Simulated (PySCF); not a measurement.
Species: C4H5N2O (doublet state).
Numbering: `[CH3:1][N:2][C:3](=[O:4])[CH2:5][C:6]#[N:7]` (hydrogens: H8, H9, H10 on C1; H11, H12 on C5)

Structure used (GFN2-xTB), in Å, numbered top down from 1:
```xyz
12
C4H5N2O angstrom
C      1.9680    0.5198   -0.1025
N      0.6009    0.2341   -0.1444
C     -0.0918   -0.6966    0.4565
O      0.4854   -1.6107    1.0472
C     -1.6020   -0.6199    0.2945
C     -2.0216    0.7308    0.0328
N     -2.3509    1.8073   -0.1641
H      2.5436   -0.1646   -0.7366
H      2.0768    1.5237   -0.5270
H      2.3681    0.5323    0.9172
H     -1.8983   -1.2627   -0.5401
H     -2.0772   -0.9941    1.2051
```

The hyperfine couplings belong to this conformer and change with its torsions.

The calculation used PySCF 2.14.0, UKS B3LYP, pcH-1 on C H N O, non-relativistic, mean-field spin-orbit, GIAO. Geometry: GFN2-xTB, one conformer, isolated molecule. Couplings are sensitive to structure, and on GFN2-xTB geometries they can be far from those on DFT ones. The SCF solution wasn't tested for stability.

Principal values of hyperfine tensors in MHz (contact and dipolar terms together), for some of the nuclei:

```tsv
atom	isotope	A1	A2	A3
H9	1H	91.85	94.00	111.88
N2	14N	15.99	18.28	117.19
C3	13C	-36.53	-20.37	-4.68
O4	17O	-118.10	31.25	37.95
C5	13C	-11.06	-9.51	-8.40
C1	13C	-13.27	-10.25	0.90
C6	13C	5.03	5.41	8.36
H11	1H	-7.85	-6.46	-1.32
```

Split each tensor into its isotropic and traceless parts, and turn a_iso into mT with g = 2.0075.

a_iso is a third of the trace, T = A − a_iso, and a(mT) = a(MHz)/(g × 13.996).

```tsv
atom	a_iso (MHz)	a_iso (mT)	T1	T2	T3
H9	99.24	3.532	-7.39	-5.25	12.64
N2	50.49	1.797	-34.49	-32.21	66.70
C3	-20.53	-0.731	-16.00	0.16	15.85
O4	-16.30	-0.580	-101.80	47.55	54.25
C5	-9.65	-0.344	-1.40	0.15	1.26
C1	-7.54	-0.268	-5.73	-2.71	8.44
C6	6.27	0.223	-1.24	-0.85	2.09
H11	-5.21	-0.185	-2.64	-1.25	3.89
```

What spin density at the nucleus of C3 lies behind its contact coupling (g_N = 1.40482)?

a_FC = 800.24 MHz bohr³ × g_N × ρ(0)/(2S). With a_FC = -20.53 MHz and 2S = 1, ρ(0) = -0.01826 bohr⁻³.

H8 (1H, g_N = 5.58569) isn't in the table. Its spin density at the nucleus is 0.02391 bohr⁻³. What is its contact coupling?

By the same relation, a_FC = 106.9 MHz. Its full tensor has the principal values 102.11, 104.41, 114.13 MHz.

Which nucleus of the table has the largest anisotropic coupling, and what is its form?

O4: -101.8, 47.6, 54.3 MHz, nearly axial, close to the ratio +1:+1:−2.

What first-order splitting does H9 cause when the field lies along A1, A2 or A3 of its tensor (g taken as isotropic, no quadrupole term)?

2 lines (I = 1/2), spaced by |A_i|/(g × 13.996): 3.27, 3.35, 3.98 mT along the axes of A1, A2 and A3.

The run took 57 s of wall time (grids of density and orbitals included) on one thread, Arm Neoverse V1 (aarch64), no GPU, on a shared host, and the process peaked at 0.86 GiB of memory.
